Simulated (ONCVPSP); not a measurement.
PBE ONCV dataset for Ni, non-relativistic all-electron reference.

Input for ONCVPSP 4.0.1:

```
# ATOM AND REFERENCE CONFIGURATION
# atsym  z   nc   nv     iexc    psfile
  Ni 28.00    5    2        4      upf
#
#   n    l    f
    1    0    2.00
    2    0    2.00
    2    1    6.00
    3    0    2.00
    3    1    6.00
    3    2    9.00
    4    0    1.00
#
# PSEUDOPOTENTIAL AND OPTIMIZATION
# lmax
    3
#
#   l,   rc,      ep,       ncon, nbas, qcut
    0    2.60    0.00    4    7    2.10
    1    2.70    0.21    3    6    3.00
    2    1.15    0.00    4    9   11.20
    3    2.35    0.31    3    7    4.40
#
# LOCAL POTENTIAL
# lloc, lpopt,  rc(5),   dvloc0
    4    5    1.05    0.00
#
# VANDERBILT-KLEINMAN-BYLANDER PROJECTORs
# l, nproj, debl
    0    2    3.80
    1    2    1.70
    2    1    3.60
    3    2    1.40
#
# MODEL CORE CHARGE
# icmod, fcfact, rcfact
    3    4.00    1.20
#
# LOG DERIVATIVE ANALYSIS
# epsh1, epsh2, depsh
   -2.00    5.00    0.02
#
# OUTPUT GRID
# rlmax, drl
    6.00    0.01
#
# TEST CONFIGURATIONS
# ncnf
    4
# nvcnf
#   n    l    f
    2
    3    2    8.00
    4    0    2.00
#
    2
    3    2    8.00
    4    0    1.00
#
    2
    3    2    8.00
    4    0    0.00
#
    2
    3    2    6.00
    4    0    0.00
#
```

Command:

```bash
oncvpspnr.x < Ni.dat > Ni.out
```

Resulting log (shortened: citation, most of the input echo, consistency checks and plot data are left out):

```
ONCVPSP  (Optimized Norm-Conservinng Vanderbilt PSeudopotential)
scalar-relativistic version 4.0.1

#   n    l    f        energy (Ha)
    1    0    2.00    -2.9829387E+02
    2    0    2.00    -3.5170603E+01
    2    1    6.00    -3.0677824E+01
    3    0    2.00    -3.7789854E+00
    3    1    6.00    -2.4111907E+00
    3    2    9.00    -1.7634219E-01
    4    0    1.00    -1.5945930E-01

Reference configufation results
  iterations    31
  all-electron total energy (Ha)   -1.50805635D+03

Begin loop to  construct optimized pseudo wave functions
and semi-local pseudopoentials for all angular momenta

   Wellstate for l =  0  n =  7
     eigenvalue =   3.6405
     asymptotic potential =   4.1405
     half-point radius =  4.2798

Calculating optimized projector #   1

 for l=   0

    Fraction of norm inside rc  0.414061
    Optimizing pswf for qcut=   2.10 a_B^-1,  ecut=   2.21 Ha
    Residual kinetic energy error=  5.10D-03 Ha

    Energy error per electron        Cutoff
         Ha          eV             Ha
         0.01000     0.27211        1.45
         0.00100     0.02721        7.74
         0.00010     0.00272       16.51
         0.00001     0.00027       20.10

Calculating optimized projector #   2

 for l=   0

    Fraction of norm inside rc  0.188317
    Optimizing pswf for qcut=   2.10 a_B^-1,  ecut=   2.21 Ha
    Residual kinetic energy error=  7.66D-01 Ha

    Energy error per electron        Cutoff
         Ha          eV             Ha
         0.01000     0.27211       12.28
         0.00100     0.02721       23.70
         0.00010     0.00272       27.13
         0.00001     0.00027       35.48

WARNING wellstate: moderately localized bound state found for n= 4 l=  1
WARNING scattering state with energy  0.05000000
WARNING will be used for the first projector

   Wellstate for l =  1  n =  4
     eigenvalue =   0.0500
     asymptotic potential =   0.5500
     half-point radius =  5.3334

   Wellstate for l =  1  n =  6
     eigenvalue =   1.7500
     asymptotic potential =   2.2500
     half-point radius =  4.8712

Calculating optimized projector #   1

 for l=   1

    Fraction of norm inside rc  0.349192
    Optimizing pswf for qcut=   3.00 a_B^-1,  ecut=   4.51 Ha
    Residual kinetic energy error=  7.06D-05 Ha

    Energy error per electron        Cutoff
         Ha          eV             Ha
         0.01000     0.27211        0.84
         0.00100     0.02721        1.54
         0.00010     0.00272        4.13
         0.00001     0.00027       13.86

Calculating optimized projector #   2

 for l=   1

    Fraction of norm inside rc  0.181738
    Optimizing pswf for qcut=   3.00 a_B^-1,  ecut=   4.51 Ha
    Residual kinetic energy error=  7.43D-03 Ha

    Energy error per electron        Cutoff
         Ha          eV             Ha
         0.01000     0.27211        4.08
         0.00100     0.02721        6.10
         0.00010     0.00272       18.84
         0.00001     0.00027       24.51

Calculating optimized projector #   1

 for l=   2

    Fraction of norm inside rc  0.652692
    Optimizing pswf for qcut=  11.19 a_B^-1,  ecut=  62.59 Ha
    Residual kinetic energy error=  4.09D-04 Ha

    Energy error per electron        Cutoff
         Ha          eV             Ha
         0.01000     0.27211       50.28
         0.00100     0.02721       58.76
         0.00010     0.00272      158.44
         0.00001     0.00027      302.78

   Wellstate for l =  3  n =  4
     eigenvalue =   0.3100
     asymptotic potential =   0.8100
     half-point radius =  9.2165

   Wellstate for l =  3  n =  5
     eigenvalue =   1.7100
     asymptotic potential =   2.2100
     half-point radius =  4.5401

Calculating optimized projector #   1

 for l=   3

    Fraction of norm inside rc  0.004417
    Optimizing pswf for qcut=   4.41 a_B^-1,  ecut=   9.71 Ha
    Residual kinetic energy error=  5.32D-07 Ha

    Energy error per electron        Cutoff
         Ha          eV             Ha
         0.01000     0.27211        0.75
         0.00100     0.02721        1.39
         0.00010     0.00272        3.42
         0.00001     0.00027        6.43

Calculating optimized projector #   2

 for l=   3

    Fraction of norm inside rc  0.259800
    Optimizing pswf for qcut=   4.41 a_B^-1,  ecut=   9.71 Ha
    Residual kinetic energy error=  8.61D-04 Ha

    Energy error per electron        Cutoff
         Ha          eV             Ha
         0.01000     0.27211        6.22
         0.00100     0.02721        9.47
         0.00010     0.00272       16.98
         0.00001     0.00027       43.99

Construct Vanderbilt / Kleinmman-Bylander projectors

B matrix Hermiticity error, ll=   0
   1   2    3.8884E-08

  Orthonormal projector coefficients  9.3684E+00  1.3086E+00

B matrix Hermiticity error, ll=   1
   1   2   -2.6893E-08

  Orthonormal projector coefficients  4.2169E+00  3.4817E-01

B matrix Hermiticity error, ll=   3
   1   2   -6.6328E-09

  Orthonormal projector coefficients -6.5348E+00 -1.6644E+00

Model core correction analysis
  based on d2Exc/dn_idn_j

d2excae - all-electron derivatives

   -2.419246D-02   -7.262781D-03
   -7.260429D-03   -3.477446D-02

d2excps - pseudofunction derivatives with no core correction

   -4.013740D-02   -8.292995D-03
   -8.289960D-03   -3.533736D-02

rms 2nd derivative error    8.010610E-03

rmatch, rhocmatch    1.0081    5.9126

Teter function model core charge with specified parameters

d2excps - pseudofunction derivatives with core correction

   -3.286897D-02   -7.970200D-03
   -7.967158D-03   -3.521549D-02

rms 2nd derivative error    4.372539E-03

Pseudoatom total energy  -38.351912

Diagnostic tests using Vanderbilt-Kleinman-Bylander pseudopotentials
  1 or more projectors used as specified by nproj input data

   l    rcore       rmatch      e in        delta e   norm test  slope test

   0   2.6097424   2.6889798  -0.1594593   0.0000000   1.0000000   1.0000001
   0   2.6097424   2.6889798   3.6405407  -0.0000001   0.9999999   0.9999999

   1   2.7051137   2.7872468   0.0500000   0.0000218   1.0000098   1.0000098
   1   2.7051137   2.7872468   1.7500000   0.0000275   0.9999601   0.9999601

   2   1.1568373   1.1919613  -0.1763422  -0.0000021   1.0000002   0.9999964

   3   2.3573929   2.4289685   0.3100000  -0.0000487   1.0000088   1.0000088
   3   2.3573929   2.4289685   1.7100000   0.0000096   0.9999053   0.9999053

 Testing for bound ghosts
   n   l    E NL Schr. Eq   E Basis Diag.   E Cutoff

   1   0       -0.159459       -0.156736     27.44

   2   1       -0.027849       -0.008073     20.86

   3   2       -0.176344       -0.162080    257.27

 Testing for highly-localized positive-energy ghosts
       l    <radius>/rc     E Basis Diag.   E Cutoff

       0        0.499370        0.798753     27.44  WARNING - GHOST(+)

       1        0.383351        2.593529     20.86  WARNING - GHOST(+)

       3        0.573374        2.330028     52.40  WARNING - GHOST(+)

Test configuration 0

   n   l     f        eae           eps        diff
   1   0  2.0000 -298.29387437
   2   0  2.0000  -35.17060255
   2   1  6.0000  -30.67782405
   3   0  2.0000   -3.77898541
   3   1  6.0000   -2.41119068
   3   2  9.0000   -0.17634219   -0.17634433   -2.14D-06
   4   0  1.0000   -0.15945930   -0.15945929    5.20D-09

    Total energies and differences
      AE_ref= -1.50805635D+03  AE_tst= -1.50805635D+03  dif=  0.00D+00
      PS_ref= -3.83519120D+01  PS_tst= -3.83519120D+01  dif=  2.42D-13
      PSP excitation error= -2.42D-13

Test configuration 1

   n   l     f        eae           eps        diff
   1   0  2.0000 -298.48416653
   2   0  2.0000  -35.38234386
   2   1  6.0000  -30.88737709
   3   0  2.0000   -3.97079070
   3   1  6.0000   -2.59855793
   3   2  8.0000   -0.33872719   -0.34103611   -2.31D-03
   4   0  2.0000   -0.20297544   -0.20289280    8.26D-05

    Total energies and differences
      AE_ref= -1.50805635D+03  AE_tst= -1.50798365D+03  dif=  7.27D-02
      PS_ref= -3.83519120D+01  PS_tst= -3.82782936D+01  dif=  7.36D-02
      PSP excitation error= -9.21D-04

Test configuration 2

   n   l     f        eae           eps        diff
   1   0  2.0000 -298.81786362
   2   0  2.0000  -35.70918240
   2   1  6.0000  -31.21480651
   3   0  2.0000   -4.30282343
   3   1  6.0000   -2.93096401
   3   2  8.0000   -0.66852469   -0.67130077   -2.78D-03
   4   0  1.0000   -0.47618445   -0.47609518    8.93D-05

    Total energies and differences
      AE_ref= -1.50805635D+03  AE_tst= -1.50764735D+03  dif=  4.09D-01
      PS_ref= -3.83519120D+01  PS_tst= -3.79420758D+01  dif=  4.10D-01
      PSP excitation error= -8.37D-04

Test configuration 3

   n   l     f        eae           eps        diff
   1   0  2.0000 -299.20830011
   2   0  2.0000  -36.08907203
   2   1  6.0000  -31.59559888
   3   0  2.0000   -4.68891181
   3   1  6.0000   -3.31719012
   3   2  8.0000   -1.04958401   -1.05474229   -5.16D-03

    Total energies and differences
      AE_ref= -1.50805635D+03  AE_tst= -1.50701999D+03  dif=  1.04D+00
      PS_ref= -3.83519120D+01  PS_tst= -3.73146993D+01  dif=  1.04D+00
      PSP excitation error= -8.56D-04

Test configuration 4

psatom: WARNING lschvkbb convergence error n,l,iter=   3   2   3
ea(ii),et,emin,emax -1.763443E-01 -1.939788E-01 -1.939788E-01 -1.939788E-01
run_config: WARNING for fully non-local PS atom, stg. 1
 WARNING no output for configuration 5
```

oncvpspnr.x prints “scalar-relativistic version” in its banner although the run is non-relativistic.

The run took about 3.5 s on one core of a shared server CPU.
